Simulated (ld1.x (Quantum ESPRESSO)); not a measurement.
# Transferability test, TM semilocal potential for uranium (U)

uranium (U), norm-conserving Troullier–Martins (semilocal form), made with ld1.x (Quantum ESPRESSO) 7.5 (PBE, scalar-relativistic). Core [Xe] 4f14 5d10 6s2, reference 5f4 6p6 6d0 7s2 7p0. Waves: 6p (bound): rc 1.80 bohr; 6d (bound, empty): rc 3.50 bohr; 5f (bound): rc 1.70 bohr; 7s (bound): rc 3.60 bohr. Local part: the s channel. Core correction: Bessel-smoothed model core inside 1.80 bohr.

Energies are relative to the spin-unpolarised reference configuration 5f4 6p6 6d0 7s2 7p0; without spin polarisation the order of configurations can differ from experiment. Not all tests gave a result: 1 of 7 tests not solved or not reliable. Left out of the table: 5f3 6p6 6d0 7s2 7p1 (solver errors, printed error -29.2 eV).

| valence configuration | charge | ΔE all-electron (eV) | error AE − PS (meV) |
| --- | --- | --- | --- |
| 5f3 6p6 6d1 7s2 7p0 | 0 | 0.103 | -35 |
| 5f3 6p6 6d1 7s1 7p0 | +1 | 6.809 | +23 |
| 5f3 6p6 6d1.5 7s1.5 7p0 | 0 | 1.074 | -9.1 |
| 5f3 6p6 6d1 7s1.5 7p0 | +0.5 | 2.824 | -8.2 |

What are ΔE and the potential's error for 5f2 6p6 6d0 7s0 7p0?

ΔE = 69.675 eV all-electron; the error (AE − PS) is +62 meV.

What are ΔE and the potential's error for 5f3 6p6 6d1 7s0 7p0?

ΔE = 18.857 eV all-electron; the error (AE − PS) is +83 meV.

Levels in the configuration 5f2 6p6 6d0 7s0 7p0:

| level | all-electron (eV) | pseudo (eV) |
| --- | --- | --- |
| 5f | -39.779 | -40.020 |
| 6p | -58.151 | -58.203 |

Run time: the run behind this took 3.6 s on one thread (processor not recorded).
